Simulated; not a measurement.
Reactions of C$_{2}$H$_{5}$BOSe (`CBOC=[Se]`).

Gas-phase electronic energies from the program, PBE0-D4/def2-TZVP geometries. CCSD(T)/CBS adds triple-zeta CCSD(T) − MP2 to the extrapolated MP2 energy (def2 sets, frozen cores). This one scheme is used for every species. Functionals use def2-TZVPP. def2 core potentials past Kr. For Ga, Ge, I, Se outer-core shells are correlated without core-valence functions, which leaves a few kJ/mol of doubt a bond. Scalar relativity is left out up to krypton. Each species was taken in one conformer, which may not be the lowest.

| reaction | CCSD(T)/CBS(def2) (kcal/mol) |
| --- | --- |
| `CBOC=[Se]` + `[CH3][GaH][F]` → `C[BH][Ga]([CH3])[F]` + `OC=[Se]` | ? |
| `CBOC=[Se]` + `[CH3][GaH2]` → `CB[CH2][GaH2]` + `OC=[Se]` | 21.3 |
| `CBOC=[Se]` + `[CH3][GeH2][CH2]N` → `C[BH][GeH2][CH3]` + `NCOC=[Se]` | 32.1 |
| `CBOC=[Se]` + NH₃ → `NC=[Se]` + `CBO` | ? |
| `CBOC=[Se]` + HI → `CBI` + `OC=[Se]` | 10.8 |
| `CBOC=[Se]` + `BNC` → `BN(C)BC` + `OC=[Se]` | 7.3 |
| `CBOC=[Se]` + `CCOCN` → `CBOCC` + `NCOC=[Se]` | ? |
| `CBOC=[Se]` + `O[SiH](O)F` → `CBO[SiH](O)F` + `OC=[Se]` | -2.7 |
| `CBOC=[Se]` + H–F → `FC=[Se]` + `CBO` | 2.8 |

Fill in the missing values. (Estimate.)

The calculation gave: `CBOC=[Se]` + `[CH3][GaH][F]` → `C[BH][Ga]([CH3])[F]` + `OC=[Se]`: +33.2 kcal/mol; `CBOC=[Se]` + NH₃ → `NC=[Se]` + `CBO`: -16.5 kcal/mol; `CBOC=[Se]` + `CCOCN` → `CBOCC` + `NCOC=[Se]`: -11.7 kcal/mol.

Largest T1 diagnostic: 0.017, for `NC=[Se]`.

Wall times of runs on species here (2 to 14 atoms): PBE0-D4/def2-TZVPP single point (22 runs), 0.15 to 4.7 s each; PBE0-D4/def2-TZVP vibrational analysis (13 runs), 1.2 s to 5 min each. They ran on 2 to 4 threads of various AMD EPYC, Arm Neoverse and Intel Xeon processors (where recorded). Some hosts were shared, and the program was a development build.
